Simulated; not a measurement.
Two members of one family (Series AlMe2X), computed with an electronic-structure code in the gas phase. Binding counts from free atoms in the multiplicity of their measured ground term, without zero-point energy. A dash marks a value that wasn't run or was left out as unsound. The structures are stationary points that may keep the symmetry of their start. Remarks come from the PBE and PBE0 runs and from stability tests at other levels; not every state was tested. HOMO above LUMO (over both spins in singlets and doublets, within one spin in higher multiplets; at PBE or PBE0), or a gap under 0.15 eV within one spin, warns that the state may not be the lowest or that an electron is smeared out.

First: AlMe2(NH2) (singlet, charge 0, PBE-D4/def2-SVP geometry).

```xyz
12

Al   -0.045    0.046   -0.173
C    -1.149    0.737    1.306
H    -2.005    1.353    0.961
H    -0.544    1.365    1.996
H    -1.560   -0.092    1.921
C     1.519   -1.117    0.105
H     2.037   -1.386   -0.840
H     1.227   -2.066    0.606
H     2.268   -0.633    0.769
N    -0.485    0.499   -1.848
H    -1.277    1.090   -2.112
H     0.013    0.203   -2.691
```

```
              level  HOMO (eV)  LUMO (eV)  gap (eV)  vertical IE (eV)  vertical triplet (eV)  binding per atom (eV)
  BLYP-D4/def2-TZVP      -5.65      -0.45      5.20                 –                      –                   3.71
r2SCAN-D4/def2-TZVP      -6.05      -0.05      5.99              9.09                   5.41                   3.72
   PBE0-D4/def2-SVP      -6.96       0.52      7.47                 –                      –                   3.72
  PBE0-D4/def2-TZVP      -7.14       0.30      7.43              9.31                   5.67                   3.71
 BHLYP-D4/def2-TZVP      -8.44       0.87      9.31                 –                      –                   3.63
```

Remarks: gap within one spin near zero at PBE or PBE0 (+1 doublet), gap within one spin near zero at PBE or PBE0 (triplet).

Second: AlMe2(AsH2) (singlet, charge 0, PBE-D4/def2-SVP geometry).

```xyz
12

Al    0.0165   -0.1055    0.1314
C    -0.5317   -0.9732   -1.5516
H    -0.3730   -2.0734   -1.4874
H     0.0381   -0.6064   -2.4294
H    -1.6134   -0.8293   -1.7577
C     1.6043    1.0592    0.2109
H     1.4871    1.9265   -0.4750
H     2.5058    0.5089   -0.1388
H     1.8202    1.4563    1.2233
As   -1.1929   -0.6529    2.2047
H    -1.2122    0.8390    2.5933
H    -2.5488   -0.5493    1.4763
```

Q: What does the change do? Estimate second minus first.

A: 
```tsv
level	Δ HOMO (eV)	Δ LUMO (eV)	Δ gap (eV)	Δ vertical IE (eV)	Δ vertical triplet (eV)	Δ binding per atom (eV)
BLYP-D4/def2-TZVP	0.10	-1.08	-1.17	–	–	-0.31
r2SCAN-D4/def2-TZVP	0.08	-1.32	-1.40	-0.48	-1.38	-0.29
PBE0-D4/def2-SVP	0.24	-1.39	-1.63	–	–	-0.30
PBE0-D4/def2-TZVP	0.38	-1.20	-1.58	-0.62	-1.52	-0.30
BHLYP-D4/def2-TZVP	0.80	-0.98	-1.78	–	–	-0.28
```

Wall times with 12 atoms in the input: PBE0-D4/def2-SVP single point (2 runs), 0.81 to 1.5 s each; BLYP-D4/def2-TZVP single point (2 runs), 1.7 to 2 s each; BHLYP-D4/def2-TZVP single point (2 runs), 1.5 to 2.8 s each; PBE0-D4/def2-TZVP single point (6 runs), 1.6 to 6.5 s each; r2SCAN-D4/def2-TZVP single point (6 runs), 2.4 to 14 s each; PBE-D4/def2-SVP relaxation (2 runs), 20 to 21 s each. They ran on 4 threads of Arm Neoverse V2. Launch command: `dft run in.yaml --threads 4 --pin off --events-out ev --progress --plain --max-ram 3916MiB`. Each time covers all that its run computed. The hosts were shared, so the times are rough. The program was a development build.
